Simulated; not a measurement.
Reactions of `[OH][In]([OH])[O][SiH3]`.

Gas-phase electronic energies from the program, PBE0-D4/def2-TZVP geometries. CCSD(T)/CBS adds triple-zeta CCSD(T) − MP2 to the extrapolated MP2 energy (def2 sets, frozen cores). This one scheme is used for every species. def2 core potentials past Kr. For In, Mg, Se outer-core shells are correlated without core-valence functions, which leaves a few kJ/mol of doubt a bond. Scalar relativity is left out up to krypton. One conformer a species, not always the lowest.

(1) Order these by ΔE at CCSD(T)/CBS, lowest first. (Estimate.)
A. `[OH][In]([OH])[O][SiH3]` + `[OH][Mg][N]([SiH3])[SiH3]` → `[SiH3][O][Mg][N]([SiH3])[SiH3]` + `[OH][In]([OH])[OH]`
B. `[OH][In]([OH])[O][SiH3]` + `CO[Si]O` → `C[O][In]([OH])[O][SiH3]` + `O[Si]O`
C. `[OH][In]([OH])[O][SiH3]` + `NBO` → `OBN[SiH3]` + `[OH][In]([OH])[OH]`
D. `[OH][In]([OH])[O][SiH3]` + `CN(C)[Si]Cl` → `C[N](C)[In]([OH])[O][SiH3]` + `O[Si]Cl`
E. `[OH][In]([OH])[O][SiH3]` + `OBCO` → `OCBO[SiH3]` + `[OH][In]([OH])[OH]`
F. `[OH][In]([OH])[O][SiH3]` + `OCCCS` → `[OH][In]([SH])[O][SiH3]` + `OCCCO`
G. `[OH][In]([OH])[O][SiH3]` + HCl → `[OH][In]([OH])[Cl]` + silanol
H. `[OH][In]([OH])[O][SiH3]` + `N[SiH2][SeH]` → `[SiH3]N[SiH2][SeH]` + `[OH][In]([OH])[OH]`

Largest T1 diagnostic: 0.017, for `[OH][In]([OH])[OH]`.

Answers

(1) G (-69.0 kJ/mol), F (-32.9 kJ/mol), A (-23.6 kJ/mol), D (-6.8 kJ/mol), B (+6.3 kJ/mol), E (+26.0 kJ/mol), H (+46.4 kJ/mol), C (+55.0 kJ/mol).

Wall-clock times of runs on species here: PBE0-D4/def2-TZVP vibrational analysis (16 runs), 1.5 s to 4.6 min each. They ran on 2 to 4 threads of various Arm Neoverse and Intel Xeon processors (where recorded), plus one NVIDIA H100 GPU for one of the runs. Some shared hosts and GPUs; development build.
